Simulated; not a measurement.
Program: an electronic-structure code. Geometries: PBE0-D4/def2-TZVP. ΔE: electronic, gas phase. CCSD(T)/CBS adds triple-zeta CCSD(T) − MP2 to the extrapolated MP2 energy (def2 sets, frozen cores). DFT in def2-TZVPP.

Reaction (isomerisation): `B1CBO1` → `BB1CO1`

```csv
level,ΔE (kJ/mol)
RPA@PBE/def2-TZVPP,256.1
MP2/def2-SVP,287.0
```

(1) What does CCSD(T)/CBS give? (Estimate.)

(2) What do rigid-rotor, harmonic-oscillator terms from PBE0-D4/def2-TZVP frequencies (298.15 K, 1 bar) make of the CCSD(T)/CBS value? (Best estimate.)

Largest T1 diagnostic among the species: 0.016.

Answers

(1) The calculation gave: +270.1 kJ/mol. The listed levels differ from it by -14.0, 16.9 kJ/mol.

(2) Computed: ΔZPE = -4.4 kJ/mol, ΔH = +267.7 kJ/mol, ΔS = 15 J/(mol·K), ΔG = +263.1 kJ/mol.

From BLYP to BHLYP (50 % exact exchange), in def2-TZVPP and without D4, ΔE moves by +29.0 kJ/mol. Leaving LDA and LC-ωPBE aside and taking each functional with its dispersion term where it has one, the values, not all of them listed here, spread over 35.6 kJ/mol, from BLYP-D4 to PBE-QIDH. LDA lies +23.5 kJ/mol from PBE without D4.

CCSD(T)/CBS has its own doubt, a few kJ/mol and more with outer-core shells, so smaller differences from it don't rank the levels.

Wall-clock times of runs on species here (8 atoms): CCSD(T)/def2-SVP single point (2 runs), 1.1 to 1.8 s each; BLYP-D4/def2-TZVPP single point (2 runs), 2 s each; PBE0-D4/def2-TZVP relaxation (2 runs), 21 s each; PBE0-D4/def2-TZVP vibrational analysis (2 runs), 45 to 75 s each. They ran on 2 threads of Arm Neoverse V1. The hosts were shared, and the program was a development build.
